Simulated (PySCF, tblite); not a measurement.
Isomers of C4H9NO2Si, one GFN2-xTB conformer each. Single-point energies are computed at PBE0/pcSseg-1 (PySCF, gas phase, no added dispersion term), electronic only.

Question: Rank them by PBE0/pcSseg-1 energy, lowest first (kJ/mol).
A. `[CH2:1]=[N:2][C:3](=[CH2:4])[O:5][SiH2:6][O:7][CH3:8]` with C1–N2–C3–C4 -46°, N2–C3–O5–Si6 -1°, C3–O5–Si6–O7 -67°, O5–Si6–O7–C8 -177°
B. `[H]/[N:1]=[CH:2]\[SiH:3]1[O:4][CH2:5][CH2:6][CH2:7][O:8]1` with N1–C2–Si3–O4 -138°, C2–Si3–O4–C5 138°, Si3–O4–C5–C6 17°, O4–C5–C6–C7 -58°, C5–C6–C7–O8 58°
C. `[CH3:1][N:2]([CH3:3])[Si@:4]1([OH:5])[CH:6]=[CH:7][O:8]1` with C1–N2–Si4–O5 31°, N2–Si4–O5–H 151°
D. `[CH3:1]/[C:2]([CH:3]=[O:4])=[N:5]/[CH2:6][O:7][SiH3:8]` with C1–C2–C3–O4 75°, C2–N5–C6–O7 -2°, N5–C6–O7–Si8 178°
E. `[CH2:1]=[C:2]([O:3][SiH3:4])[C:5](=[O:6])[NH:7][CH3:8]` with C1–C2–O3–Si4 0°, C1–C2–C5–O6 0°, C2–C5–N7–C8 180°
F. `[H]/[N:4]=[CH:3]\[C:2](=[CH2:1])[O:5][SiH2:6][O:7][CH3:8]` with C1–C2–C3–N4 -1°, C1–C2–O5–Si6 -1°, C2–O5–Si6–O7 178°, O5–Si6–O7–C8 -179°
G. `[CH3:1][C:2](=[O:3])[NH:4][CH2:5][SiH2:6][CH:7]=[O:8]` with C1–C2–N4–C5 -179°, C2–N4–C5–Si6 0°, N4–C5–Si6–C7 180°, C5–Si6–C7–O8 1°
H. `[CH3:1][O:2][SiH2:3]/[N:4]=[C:5](/[CH3:6])[CH:7]=[O:8]` with C1–O2–Si3–N4 58°, O2–Si3–N4–C5 163°, N4–C5–C7–O8 5°
I. `[CH3:1][C@H:2]1[O:3][SiH2:4][CH2:5][NH:6][C:7]1=[O:8]` with C1–C2–O3–Si4 76°, C2–O3–Si4–C5 18°, O3–Si4–C5–N6 20°, Si4–C5–N6–C7 -33°

Answer: C (0.0), I (19.7), B (40.3), E (92.4), H (113.3), A (131.1), F (132.2), G (138.6), D (202.5).

As drawn, the lowest has a four-membered ring, an O–H bond and an Si–C bond, which the highest lacks; the highest has a C=O bond and a C=N bond, which the lowest lacks. Neighbours about 10 kJ/mol apart or less (C=NC(=C)O[SiH2]OC and [H]/N=C\C(=C)O[SiH2]OC; [H]/N=C\C(=C)O[SiH2]OC and CC(=O)NC[SiH2]C=O) can change places with a better method, another conformer or zero-point energy. GFN2-xTB itself gives, in the same order: 72.8, 0.0, 38.6, 52.2, 104.8, 41.6, 51.3, 236.5, 132.5. GFN2-xTB puts C[C@H]1O[SiH2]CNC1=O lowest instead; measured from each level's own lowest isomer, the values differ by up to 97.9 kJ/mol (CC(=O)NC[SiH2]C=O: 236.5 against 138.6).

Which frontier levels, dipoles and rotational constants go with these structures?

```tsv
SMILES	HOMO (eV, PBE0/pcSseg-1)	LUMO (eV)	dipole (D)	A, B, C (MHz)
CN(C)[Si@]1(O)C=CO1	-6.39	0.10	0.81	2808, 1484, 1163
C[C@H]1O[SiH2]CNC1=O	-7.10	0.29	3.93	2584, 1620, 1226
[H]/N=C\[SiH]1OCCCO1	-6.79	-0.71	4.10	3508, 1269, 1037
C=C(O[SiH3])C(=O)NC	-7.20	-0.68	3.82	3153, 998.1, 768.4
CO[SiH2]/N=C(/C)C=O	-7.26	-2.67	3.68	3109, 1033, 799.0
C=NC(=C)O[SiH2]OC	-6.53	-1.19	2.33	2981, 1129, 895.7
[H]/N=C\C(=C)O[SiH2]OC	-7.20	-1.34	3.94	5341, 737.2, 655.4
CC(=O)NC[SiH2]C=O	-5.89	-0.47	5.39	5048, 872.5, 758.2
C/C(C=O)=N/CO[SiH3]	-6.88	-0.65	2.22	3262, 1072, 844.5
```

What happens when harmonic zero-point energies from GFN2-xTB frequencies are added?

| SMILES | ZPE (kJ/mol) | electronic (kJ/mol) | with ZPE (kJ/mol) |
| --- | --- | --- | --- |
| CN(C)[Si@]1(O)C=CO1 | 341.7 | 0.0 | 0.0 |
| C[C@H]1O[SiH2]CNC1=O | 338.1 | 19.7 | 16.1 |
| [H]/N=C\[SiH]1OCCCO1 | 344.2 | 40.3 | 42.8 |
| C=C(O[SiH3])C(=O)NC | 322.5 | 92.4 | 73.2 |
| CO[SiH2]/N=C(/C)C=O | 325.7 | 113.3 | 97.3 |
| C=NC(=C)O[SiH2]OC | 325.3 | 131.1 | 114.7 |
| [H]/N=C\C(=C)O[SiH2]OC | 328.0 | 132.2 | 118.6 |
| CC(=O)NC[SiH2]C=O | 326.4 | 138.6 | 123.4 |
| C/C(C=O)=N/CO[SiH3] | 319.6 | 202.5 | 180.4 |

The zero-point energies span 24.6 kJ/mol. The order is unchanged.

As an exercise, what shares would exp(−E/RT) give at 1000 K from these electronic energies alone (no entropy, no degeneracies)?

RT = 8.314 kJ/mol: CN(C)[Si@]1(O)C=CO1 90.8 %, C[C@H]1O[SiH2]CNC1=O 8.5 %, [H]/N=C\[SiH]1OCCCO1 0.7 %, C=C(O[SiH3])C(=O)NC under 0.1 %, CO[SiH2]/N=C(/C)C=O under 0.1 %, C=NC(=C)O[SiH2]OC under 0.1 %, [H]/N=C\C(=C)O[SiH2]OC under 0.1 %, CC(=O)NC[SiH2]C=O under 0.1 %, C/C(C=O)=N/CO[SiH3] under 0.1 %.

Wall-clock times with 17 atoms in the input: PBE0/pcSseg-1 NMR shielding in PySCF (9 runs), 33 s to 1.8 min each. They ran on one thread of various Arm Neoverse and Intel Xeon processors. The times give a sense of scale. The hosts were shared, so the times are rough.
